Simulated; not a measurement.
Computed with an electronic-structure code on PBE0-D4/def2-TZVP structures; ΔE is electronic, products minus reactants. CCSD(T)/CBS is the MP2 limit (def2-TZVPP, def2-QZVPP) plus CCSD(T) − MP2 in def2-TZVPP, frozen cores. This one scheme is used for every species. DFT in def2-TZVPP. def2 core potentials past Kr. For Cd outer-core shells are correlated without core-valence functions, which leaves a few kJ/mol of doubt a bond. Each species was taken in one conformer, which may not be the lowest.

`C=C=C[SiH3]` + `[OH][Cd][Cl]` → `[SiH3][O][Cd][Cl]` + `C=C=C`  (ligand exchange at the Si–C bond)

`C=C=C[SiH3]`:

Cartesian coordinates in Å:
```
C 0.434 2.148 -0.135
C 0.570 0.878 0.106
C 0.669 -0.400 0.332
Si -0.724 -1.567 -0.068
H 0.030 2.819 0.616
H 0.726 2.571 -1.089
H 1.592 -0.784 0.765
H -1.182 -2.267 1.162
H -0.267 -2.602 -1.034
H -1.849 -0.797 -0.654
```

`[OH][Cd][Cl]`:

```xyz
4

O    -0.753   -0.120    1.249
Cd    0.459    0.006   -0.286
Cl    1.969    0.131   -1.966
H    -1.675   -0.018    1.003
```

`[SiH3][O][Cd][Cl]`:

Cartesian coordinates in Å:
```
Si -0.390 0.463 -1.106
O 0.793 0.026 -0.079
Cd 0.861 -0.725 1.723
Cl 1.052 -1.590 3.797
H -1.268 1.522 -0.523
H 0.224 0.992 -2.353
H -1.272 -0.689 -1.460
```

`C=C=C`:

```xyz
7

C    -1.049   -0.532    0.552
C     0.000    0.000    0.000
C     1.049    0.532   -0.552
H    -0.977   -1.070    1.491
H    -2.028   -0.452    0.090
H     1.657   -0.028   -1.255
H     1.347    1.550   -0.326
```

```tsv
level	ΔE (eV)
B2PLYP	-1.00
HF/def2-QZVPP	-1.23
```

Question: What does CCSD(T)/CBS give? (Estimate.)

Answer: The calculation gave: -0.97 eV. The listed levels differ from it by -0.03, -0.26 eV.

Largest T1 diagnostic among the species: 0.015.

From BLYP to BHLYP (50 % exact exchange), in def2-TZVPP and without D4, ΔE moves by −0.17 eV. At CCSD(T), def2-SVP lies −0.07 eV from the extrapolated value and def2-TZVPP −0.04 eV.

CCSD(T)/CBS has its own doubt, a few kJ/mol and more with outer-core shells, so smaller differences from it don't rank the levels.

Wall times of runs on species here (4 to 10 atoms): PBE0-D4/def2-TZVPP single point (4 runs), 0.7 to 3.3 s each on 2 to 4 threads; CCSD(T)/def2-SVP single point (4 runs), 0.5 to 5.5 s each on 2 to 4 threads; MP2/def2-QZVPP single point (3 runs), 6.5 to 24 s each on 2 to 4 threads; PBE0-D4/def2-TZVP vibrational analysis (4 runs), 21 s to 2.7 min each on 2 to 4 threads; CCSD(T)/def2-TZVPP single point (4 runs), 6.5 s to 2.5 min each on 2 to 4 threads; CCSD(T)/def2-QZVPP single point, 1.9 min on 4 threads. The processor was Arm Neoverse V1 (where recorded). Some hosts were shared, so the times are rough. The program was a development build.
